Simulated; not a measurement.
`[OH][AlH][CH2]S` + `CBC[SeH]` → `[OH][AlH][CH2][SeH]` + `CBCS`  (redistribution)

Gas-phase electronic energies from the program, PBE0-D4/def2-TZVP geometries. CBS: MP2 limit from def2 TZ/QZ plus the TZ coupled-cluster correction, frozen cores. DFT in def2-TZVPP. For Se outer-core shells are correlated without core-valence functions, which leaves a few kJ/mol of doubt a bond. Scalar relativity is left out up to krypton. Each species was taken in one conformer, which may not be the lowest. Close contacts that the SMILES don't draw, and that count in the energies: Se···B 2.35 Å in `CBC[SeH]`; Se···Al 2.72 Å in `[OH][AlH][CH2][SeH]`; S···B 2.15 Å in `CBCS`.

CCSD(T)/CBS gives -6.8 kJ/mol.

Question: Another level gave -11.1 kJ/mol. Which?
A. HF/def2-TZVPP
B. BLYP-D4/def2-TZVPP
C. r2SCAN0/def2-TZVPP
D. BHLYP/def2-TZVPP

Answer: C. r2SCAN0 -11.1, BHLYP -0.4, BLYP-D4 -5.0, HF/def2-TZVPP 7.4 kJ/mol.

Largest T1 diagnostic among the species: 0.012.

Leaving LDA and LC-ωPBE aside and taking each functional with its dispersion term where it has one, the values, not all of them listed here, spread over 12.1 kJ/mol, from r2SCAN-D4 to BHLYP-D4. LDA lies −4.5 kJ/mol from PBE without D4. In def2-TZVPP, CCSD(T) changes the Hartree–Fock value by −14.1 kJ/mol (the triples alone add −3.2 kJ/mol) and MP2 changes it by −15.2 kJ/mol. From BLYP to BHLYP (50 % exact exchange), in def2-TZVPP and without D4, ΔE moves by +3.4 kJ/mol.

CCSD(T)/CBS has its own doubt, a few kJ/mol and more with outer-core shells, so smaller differences from it don't rank the levels.

Wall-clock times of runs on species here (9 to 11 atoms): BLYP-D4/def2-TZVPP single point (4 runs), 1.9 to 4.5 s each; PBE0-D4/def2-TZVPP single point (4 runs), 2.5 to 6.5 s each; PBE0-D4/def2-TZVP relaxation (4 runs), 21 s to 1.7 min each; PBE0-D4/def2-TZVP vibrational analysis (4 runs), 2 to 3.7 min each. They ran on 2 to 4 threads of Arm Neoverse V1 or Arm Neoverse V2 (where recorded). Some hosts were shared with other jobs. The program was a development build.
